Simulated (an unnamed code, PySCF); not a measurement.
Gas-phase conformer change R1 → P1 in the hydrogen-bonded complex of H2B–O–SnH3 with HCl: the SnH3 group is turned about the Sn–O bond, and no bond is made or broken. Each structure is at its B3LYP-D3(BJ)/def2-TZVP stationary point, reached from a drawn start; harmonic modes at that level show minima.
R1, BClH6OSn (SMILES B[O][SnH3].Cl) (charge 0, multiplicity 1):
```
atom    x (Å)    y (Å)    z (Å)
----  -------  -------  -------
O      0.4799   0.0857  -0.0462
Sn    -1.5017  -0.1232   0.3197
H     -1.6754  -1.7813   0.6502
H     -2.2325   0.3843  -1.1285
H     -1.8012   0.8948   1.6527
B      1.3635   0.8578   0.6117
H      1.0112   1.5346   1.5399
H      2.5022   0.8480   0.2444
H      0.9183  -0.9336  -1.4152
Cl     0.9360  -1.7672  -2.4288
```
P1, BClH6OSn (SMILES B[O][SnH3].Cl) (charge 0, multiplicity 1):
```xyz
10

O      0.4451     0.0705     0.0000
Sn    -1.5707    -0.1393     0.0000
H     -1.7630    -1.8255     0.0000
H     -2.0884     0.6363    -1.4249
H     -2.0884     0.6363     1.4249
B      1.1064     1.2430     0.0000
H      0.5028     2.2835     0.0000
H      2.3020     1.2190     0.0000
H      1.3319    -1.4536     0.0000
Cl     1.8223    -2.6701     0.0000
```

P less R. No zero-point or thermal terms; no spin–orbit coupling. One arrangement of each flexible species, with no search for the lowest. No counterpoise correction.

Correlated levels freeze the cores. In cc and def2 sets filled d and f shells under p-block atoms count as core.

Codes used: unnamed code; PySCF for the D3/D4 terms. Each number belongs to the level named beside it. Elements past Kr take the def2 small-core potentials, without spin–orbit coupling.

Total energies in hartree:

| structure | PBE/def2-TZVPPD | B3LYP-D3(BJ)/def2-TZVPPD | CCSD(T)/def2-TZVPPD |
|---|---|---|---|
| R1 | -777.939063 | -778.386616 | -776.733119 |
| P1 | -777.938856 | -778.386337 | -776.733036 |

Problem. Work out the conformer energy difference at each level in kcal/mol (1 hartree = 627.50947 kcal/mol), and say how far PBE/def2-TZVPPD lies from CCSD(T)/def2-TZVPPD.

Solution. 
- PBE/def2-TZVPPD: (-777.938856) − (-777.939063) = 0.000207 hartree = 0.13 kcal/mol
- B3LYP-D3(BJ)/def2-TZVPPD: (-778.386337) − (-778.386616) = 0.000279 hartree = 0.18 kcal/mol
- CCSD(T)/def2-TZVPPD: (-776.733036) − (-776.733119) = 0.000083 hartree = 0.05 kcal/mol
PBE/def2-TZVPPD less CCSD(T)/def2-TZVPPD: 0.08 kcal/mol. CCSD(T)/def2-TZVPPD is the level counted from, the highest shown, and no exact or measured value.
